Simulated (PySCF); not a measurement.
PySCF was given this input:
```python
from pyscf import gto, scf, dft

mol = gto.M(
    atom='''
N    -0.00000000   -0.00000000   -0.98877074
P     0.00000000    0.00000000    0.46142634
''',
    basis='aug-cc-pvdz',
    charge=1,
    spin=1,
    verbose=4,
    symmetry=True,
)

mf = dft.UKS(mol)
mf.xc = 'b3lyp'
mf.kernel()
mf.analyze()
```

What does this run give for the total energy, HOMO energy, number of basis functions, <S^2>?


```json
{
 "total_energy": "-395.6476 Eh",
 "HOMO energy": "-17.93 eV",
 "number_of_basis_functions": "50",
 "<S^2>": "0.774"
}
```

These values belong to the state on which the SCF converged, which isn't shown to be the lowest.
